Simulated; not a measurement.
All-electron atom: Mn4+ in [Ne] 3s1 3p6 3d3 4f1 (not the ground configuration). Calculated with a radial shooting solver on a logarithmic mesh with Libxc functionals: Dirac Kohn-Sham, AM05, spin-unpolarised, spherical densities, finite nucleus; open shells fill j = l - 1/2 first; Fermi nuclear charge, rms radius 3.7057 fm.

Unscreened Slater integrals over Kohn-Sham orbitals (cm^-1). Large and small components are both included. Empty in this configuration: 3d5/2.

\begin{tabular}{lr}
integral & value \\ \hline
F0(4f5/2,4f5/2) & 58392 \\
F2(4f5/2,4f5/2) & 31602 \\
F4(4f5/2,4f5/2) & 20846 \\
F0(4f5/2,3d3/2) & 73946 \\
F2(4f5/2,3d3/2) & 11900 \\
G1(4f5/2,3d3/2) & 6120.3 \\
G3(4f5/2,3d3/2) & 3520.2 \\
F0(4f5/2,3p3/2) & 74106 \\
F2(4f5/2,3p3/2) & 10862 \\
G2(4f5/2,3p3/2) & 3194.8 \\
G4(4f5/2,3p3/2) & 2071.3 \\
F0(4f5/2,3p1/2) & 74115 \\
G2(4f5/2,3p1/2) & 3110.4 \\
F0(4f5/2,3d5/2) & 73943 \\
F2(4f5/2,3d5/2) & 11943 \\
F4(4f5/2,3d5/2) & 4635.5 \\
G1(4f5/2,3d5/2) & 6156.4 \\
G3(4f5/2,3d5/2) & 3541.4 \\
G5(4f5/2,3d5/2) & 2428.4 \\
F0(3d3/2,3d3/2) & 221120 \\
F2(3d3/2,3d3/2) & 107090 \\
F0(3d3/2,3p3/2) & 225490 \\
F2(3d3/2,3p3/2) & 109770 \\
G1(3d3/2,3p3/2) & 133990 \\
G3(3d3/2,3p3/2) & 83057 \\
F0(3d3/2,3p1/2) & 226440 \\
G1(3d3/2,3p1/2) & 134930 \\
F0(3d3/2,3d5/2) & 220850 \\
F2(3d3/2,3d5/2) & 106990 \\
G2(3d3/2,3d5/2) & 106900 \\
G4(3d3/2,3d5/2) & 67532 \\
F0(3p3/2,3p3/2) & 231920 \\
F2(3p3/2,3p3/2) & 117050 \\
F0(3p3/2,3p1/2) & 232900 \\
G2(3p3/2,3p1/2) & 117440 \\
F0(3p3/2,3d5/2) & 225220 \\
F2(3p3/2,3d5/2) & 109690 \\
G1(3p3/2,3d5/2) & 133970 \\
G3(3p3/2,3d5/2) & 83042 \\
F0(3p1/2,3p1/2) & 233890 \\
F0(3p1/2,3d5/2) & 226170 \\
G3(3p1/2,3d5/2) & 83456 \\
F0(3d5/2,3d5/2) & 220590 \\
F2(3d5/2,3d5/2) & 106880 \\
F4(3d5/2,3d5/2) & 67524 \\
\end{tabular}

Run time: the calculation behind this took 0.12 s (wall time) on one thread (processor not recorded).
